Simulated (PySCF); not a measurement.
thallium atom (Tl), doublet (core potentials on Tl). Base run: DF-B3LYP/def2-TZVPD (PySCF).

Here is a job for PySCF.
```python
from pyscf import gto, scf, dft
import numpy

mol = gto.M(
    atom='''
Tl    0.00000000    0.00000000    0.00000000
''',
    basis='def2-tzvpd',
    ecp={'Tl': 'def2-tzvpd'},
    spin=1,
    verbose=4,
)
print('smallest overlap eigenvalue', numpy.linalg.eigvalsh(mol.intor('int1e_ovlp'))[0])

mf = dft.UKS(mol)
mf.xc = 'b3lyp'
mf = mf.density_fit(auxbasis='def2-universal-jkfit')
mf.kernel()
```

Each row names what was changed in the base input. The remove_linear_dep_ rows call `scf.addons.remove_linear_dep_` with both `threshold` and `lindep` (the trigger for the removal) set to the value shown.

| change | ΔE vs base (µEh) | basis functions | orbitals kept | dipole (D) | SCF cycles | outcome |
|---|---|---|---|---|---|---|
| base | 0.0 | 56 | 56 | 0.00 | 7 | converged |
| remove_linear_dep_ threshold = 1e-6 | 0.0 | 56 | 56 | 0.00 | 7 | converged |
| remove_linear_dep_ threshold = 1e-4 | 0.0 | 56 | 56 | 0.00 | 7 | converged |
| remove_linear_dep_ threshold = 1e-5 | 0.0 | 56 | 56 | 0.00 | 7 | converged |
| cart = on | -943 | 66 | 66 | 0.00 | 8 | converged |
| remove_linear_dep_ threshold = 1e-2 | - | 56 | - | - | 50 | not converged |
| remove_linear_dep_ threshold = 1e-3 | 0.0 | 56 | 56 | 0.00 | 7 | converged |
| remove_linear_dep_ threshold = 1e-8 | 0.0 | 56 | 56 | 0.00 | 7 | converged |

Open shells are given as the SCF converged; they aren't shown to be the lowest states, and a large step between rows can be another state.
